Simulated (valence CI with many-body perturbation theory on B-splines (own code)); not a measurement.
**Hyperfine factors and g values of Th⁶⁷⁺**

Calculated by valence CI with perturbative core correlation (CI+MBPT): five valence electrons over a frozen Dirac-Fock core [Ar], a basis of 7 s, 7 p, 8 d, 6 f, 4 g, 1 h functions for each j, with the one-electron correlation potential Σ1, the two-electron term Σ2, the three-electron term Σ3, Breit, model QED; selected CI, second order for the rest, scaled by the run's own slope (own B-spline code, finite nucleus).

No measured spectrum was set against this ion. As an estimate, large intervals hold to a few tenths of a per cent, small ones and those within an open d or f shell to about a per cent. Excitations out of the core, of the other parity, are not computed and may begin above about 326 eV (a cautious bound); beyond it only levels of the ground parity were kept, without lifetimes. Only levels of the ground parity were solved; by the run's estimate the other parity begins above the list, which can be wrong where configurations are misplaced.

A/g_I is the dipole constant over the nuclear g factor μ/I (μ in nuclear magnetons, uniformly magnetised nucleus), B/Q the quadrupole constant per barn. Both hold the static response of the core; the bare values leave it out. Large factors of s and p1/2 electrons are usually good to 5 to 10 %; those of open d and f shells near neutrality can be off by tens of per cent, and small factors of p3/2, d and f electrons come from cancelling terms and can be off by a factor of two or in sign, in half-filled shells by more. B is blank for J = 1/2, where it vanishes, and for nearly pure S terms. Energies count from the lowest level.

Levels are named by their leading jj configuration (3d3/2^4 stands for four electrons in 3d with j = 3/2), which in mixed levels can hold well under half, so a name can repeat and another be missing. Letters in brackets count levels of one name in rising energy.

```
                      Level  E (Ry)      g  A/g_I (MHz)  A/g_I bare  B/Q (MHz/b)  B/Q bare
      (3d3/2^4 3d5/2) J=5/2   0.000  1.220        76100       77900       154000    155000
(3d3/2^3 3d5/2^2) J=5/2 [a]  12.027  1.307        43700       45800        50000     49900
(3d3/2^3 3d5/2^2) J=7/2 [a]  13.030  1.155        87000       88400       161000    161000
   (3d3/2^3 3d5/2^2) J=11/2  13.063  1.081       115000      116000       -15600    -16300
(3d3/2^3 3d5/2^2) J=3/2 [a]  13.280  1.104       116000      117000       133000    133000
    (3d3/2^3 3d5/2^2) J=9/2  13.687  1.118       102000      103000       167000    168000
(3d3/2^3 3d5/2^2) J=5/2 [b]  14.118  1.114       104000      105000       -17400    -17400
(3d3/2^3 3d5/2^2) J=7/2 [b]  14.495  1.053       125000      126000      -182000   -183000
    (3d3/2^3 3d5/2^2) J=1/2  14.652  1.705       -62600      -58100                       
(3d3/2^3 3d5/2^2) J=3/2 [b]  16.382  0.803       200000      199000      -185000   -186000
(3d3/2^2 3d5/2^3) J=5/2 [a]  24.951  1.329        27900       30100         5420      5470
   (3d3/2^2 3d5/2^3) J=11/2  25.728  1.085       111000      112000         1420      1450
(3d3/2^2 3d5/2^3) J=7/2 [a]  25.785  1.201        73000       74600        -3480     -3510
(3d3/2^2 3d5/2^3) J=9/2 [a]  25.949  1.133        95300       96500        -8980     -9040
   (3d3/2^2 3d5/2^3) J=13/2  26.131  1.058       120000      121000        -50.0     -35.4
(3d3/2^2 3d5/2^3) J=1/2 [a]  26.567  0.397       340000      337000                       
(3d3/2^2 3d5/2^3) J=3/2 [a]  26.658  1.147        92100       93400         1530      1500
(3d3/2^2 3d5/2^3) J=5/2 [b]  26.700  1.016       134000      134000        -7950     -7950
(3d3/2^2 3d5/2^3) J=9/2 [b]  27.161  1.088       110000      111000         2190      2210
(3d3/2^2 3d5/2^3) J=7/2 [b]  27.380  0.972       149000      149000        -2230     -2250
(3d3/2^2 3d5/2^3) J=3/2 [b]  27.613  0.856       186000      185000         8600      8710
(3d3/2^2 3d5/2^3) J=5/2 [c]  27.679  1.043       125000      126000         7140      7130
(3d3/2^2 3d5/2^3) J=7/2 [c]  28.248  1.018       134000      135000         2030      2040
(3d3/2^2 3d5/2^3) J=1/2 [b]  28.299  1.727       -94500      -90100                       
(3d3/2^2 3d5/2^3) J=9/2 [c]  29.093  1.098       107000      108000        26700     26900
(3d3/2^2 3d5/2^3) J=3/2 [c]  30.599  1.168        84800       86200       -22700    -22900
(3d3/2^2 3d5/2^3) J=5/2 [d]  31.050  1.166        84800       86200        20100     20300
  (3d3/2 3d5/2^4) J=5/2 [a]  38.910  1.253        48600       50400       -58500    -58500
  (3d3/2 3d5/2^4) J=7/2 [a]  39.782  1.166        85300       86700      -175000   -176000
     (3d3/2 3d5/2^4) J=11/2  39.827  1.065       116000      117000        14700     15300
  (3d3/2 3d5/2^4) J=3/2 [a]  40.099  1.017       123000      123000      -137000   -138000
      (3d3/2 3d5/2^4) J=9/2  40.533  1.108       102000      103000      -187000   -188000
  (3d3/2 3d5/2^4) J=5/2 [b]  41.005  1.102       104000      105000        30000     30100
  (3d3/2 3d5/2^4) J=7/2 [b]  41.340  1.021       129000      130000       200000    201000
      (3d3/2 3d5/2^4) J=1/2  41.924  1.437       -44000      -41500                       
  (3d3/2 3d5/2^4) J=3/2 [b]  43.549  0.839       197000      197000       202000    203000
```

(1) Take the isotope of mass number 229, with I = 5/2, μ = 0.46 μN and Q = 3.11 b. What is the hyperfine structure of (3d3/2^3 3d5/2^2) J=9/2?

Results:

(1) From the table A = 18700 MHz, B = 520000 MHz. Shifts from the centre of gravity in MHz: F = 2: -18800, F = 3: -119000, F = 4: -191000, F = 5: -184000, F = 6: -33200, F = 7: 340000.

The calculation behind this took 42 s on one thread of Intel Xeon at 2.3 GHz. The host was shared, so the time is rough.
